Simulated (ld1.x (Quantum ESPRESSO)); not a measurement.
PBE ultrasoft dataset for actinium, fully relativistic all-electron reference.

ld1.x (Quantum ESPRESSO) 7.5 was run on this input:

```
&input
   title='Ac', zed=89., rel=2, dft='PBE', iswitch=3,
   config='[Rn] 5f0 6d0 7s0 7p0', rel_dist='average',
   nld=7, rlderiv=4.25, eminld=-7.0, emaxld=5.0, deld=0.02
 /
 &inputp
   pseudotype=3, tm=.true., lloc=-1, rcloc=1.55,
   nlcc=.false.,
   file_pseudopw='Ac.UPF', file_wfcaegen='ae.wfc', file_wfcncgen='nc.wfc', file_beta='beta', file_chi='chi', file_wfcusgen='us.wfc'
 /
8
6S  1  0   2.00   0.00  2.35  2.85  0.0
7S  2  0   0.00   0.00  2.35  2.85  0.0
6P  2  1   6.00   0.00  0.95  1.00  0.0
7P  3  1   0.00   0.00  0.95  1.00  0.0
6D  3  2   0.00   0.00  3.00  3.90  0.0
6D  3  2   0.00   1.00  3.00  3.90  0.0
5F  4  3   0.00   0.00  1.00  1.30  0.0
5F  4  3   0.00   3.70  1.00  1.30  0.0
 &test
   configts(1)='5f0 6s2 6p6 6d0 7s0 7p0'
 /
```

Command:

```bash
ld1.x < Ac.in > Ac.out
```

The program printed (shortened: banner, matrices, multipoles, cross overlaps and the repeated all-electron block are left out):

```
[... start of the log left out ...]
      Wfc   5F  rcut= 1.011  Using Troullier-Martins method
      Wfc-us  5F rcutus= 1.299  Estimated cut-off energy=    90.57 Ry

      Wfc   5F  rcut= 1.011  Using Troullier-Martins method
      Wfc-us  5F rcutus= 1.299  Estimated cut-off energy=    90.42 Ry

      Wfc   5F  rcut= 1.011  Using Troullier-Martins method
      Wfc-us  5F rcutus= 1.299  Estimated cut-off energy=   113.55 Ry

      Wfc   5F  rcut= 1.011  Using Troullier-Martins method
      Wfc-us  5F rcutus= 1.299  Estimated cut-off energy=   111.89 Ry

       Warning: n=2, l=1 expected 0 nodes, found 1
       Setting wfc to zero for this iteration
       (This warning will only be printed once per wavefunction)

       Zero norm: self consistency problem; state:  4 (l=  1, j=0.5)
       Zero norm: self consistency problem; state:  5 (l=  1, j=1.5)

     ------------------- End of pseudopotential generation -------------------

     Computing logarithmic derivative in   4.23182

       Warning: n=1, l=0 expected 0 nodes, found 1
       Setting wfc to zero for this iteration
       (This warning will only be printed once per wavefunction)

       Zero norm: self consistency problem; state:  3 (l=  0, j=0.5)
       Zero norm: self consistency problem; state:  5 (l=  1, j=1.5)

 %%%%%%%%%%%%%%%%%%%%%%%%%%%%%%%%%%%%%%%%%%%%%%%%%%%%%%%%%%%%%%%%%%%%%%%%%%%%%%
     Error in routine chargeps (1):
     negative rho
 %%%%%%%%%%%%%%%%%%%%%%%%%%%%%%%%%%%%%%%%%%%%%%%%%%%%%%%%%%%%%%%%%%%%%%%%%%%%%%

     stopping ...
```

The run stopped because the pseudo-density turned negative during the self-consistent test, most likely because a state had been found with a wrong node count and its wave set to zero before.

The run took about 2.9 s on one core of a shared server CPU.
